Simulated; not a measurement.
Spin states of [MnO]+, started linear. Each multiplicity (5, 7) was relaxed separately, from its own r2SCANh/def2-TZVP geometry; that of the quintet:

```xyz
2

Mn     0.0146     0.0033    -0.8633
O     -0.0146    -0.0033     0.8633
```

Charge 1. Energies are electronic, without zero-point terms. Runs at multiplicity 1, 3 are not shown (unconverged, doubtful or too high), so this orders the listed states alone. The multiplicity alone is fixed; the spatial state is the one that the search reached.

Results with frozen-core CCSD(T)/def2-TZVP (unrestricted):

```tsv
state	ΔE (kcal/mol)	<S²> of the reference	point group	bonding	Hessian
quintet	0.0	7.00	C∞v	same bonds	minimum
septet	9.6	12.02	C∞v	same bonds	minimum
```

- quintet: Bonds (Å): Mn1–O2 1.748.
- septet: Bonds (Å): Mn1–O2 1.857.

Frozen core orbitals: 6, fewer than the noble-gas cores hold.
quintet: <S²> of the reference determinant is 7.00 against 6.00 for a pure state, so the energy is that of a mixture of spin states.
